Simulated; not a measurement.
Program: an electronic-structure code.

Input file:

```yaml
crystal:
  periodic: [false, false, false]
  atoms:
    - { symbol: Ga, position_ang: [-1.001589, -0.678977, -0.162881] }
    - { symbol: Si, position_ang: [0.513557, -2.301802, 0.794441] }
    - { symbol: H, position_ang: [-1.332081, -0.675513, -1.705523] }
    - { symbol: H, position_ang: [-2.040065, 0.015804, 0.815015] }
    - { symbol: H, position_ang: [0.903457, 0.998605, 0.620802] }
    - { symbol: O, position_ang: [0.433484, 0.91222, -0.218086] }
    - { symbol: C, position_ang: [0.045106, 2.186083, -0.711223] }
    - { symbol: H, position_ang: [1.431933, -1.616951, 1.775198] }
    - { symbol: H, position_ang: [-0.180154, -3.382315, 1.56922] }
    - { symbol: H, position_ang: [1.408994, -2.978614, -0.200169] }
    - { symbol: H, position_ang: [0.928422, 2.824758, -0.862228] }
    - { symbol: H, position_ang: [-0.441375, 2.015003, -1.679729] }
    - { symbol: H, position_ang: [-0.669791, 2.681501, -0.034935] }
basis:
  gaussian: { orbitals: def2-SVP }
hamiltonian:
  xc: pbe0
  dispersion: d4
neb:
  order_check: false
  images: 5
  f_tol: 0.03
  max_iterations: 8
  initial_path: linear
  final_atoms:
    - { symbol: Ga, position_ang: [-1.001589, -0.678977, -0.162881] }
    - { symbol: Si, position_ang: [0.513557, -2.301802, 0.794441] }
    - { symbol: H, position_ang: [-1.332081, -0.675513, -1.705523] }
    - { symbol: H, position_ang: [-2.040065, 0.015804, 0.815015] }
    - { symbol: H, position_ang: [0.903457, 0.998605, 0.620802] }
    - { symbol: O, position_ang: [0.433484, 0.91222, -0.218086] }
    - { symbol: C, position_ang: [0.045106, 2.186083, -0.711223] }
    - { symbol: H, position_ang: [1.431933, -1.616951, 1.775198] }
    - { symbol: H, position_ang: [-0.180154, -3.382315, 1.56922] }
    - { symbol: H, position_ang: [1.408994, -2.978614, -0.200169] }
    - { symbol: H, position_ang: [0.928422, 2.824758, -0.862228] }
    - { symbol: H, position_ang: [-0.441375, 2.015003, -1.679729] }
    - { symbol: H, position_ang: [-0.669791, 2.681501, -0.034935] }
```

Run as:

```bash
$ dft run input.yaml --threads 4 --pin off --max-ram 5120MiB --backend cpu --events-out ev --progress --plain --runs-dir out
```

Problem. What happens when this is run?

Solution. The input was rejected before any iteration.

```
Error: invalid value for `neb.final_atoms`: is identical to crystal.atoms — the two endpoints must differ for a path to exist
```

Time and hardware: the PBE0-D4/def2-SVP path search behind this (13 atoms in its input) lasted 0.03 s of wall time on 4 threads of Arm Neoverse N1. The host was shared with other jobs. The program was a development build.
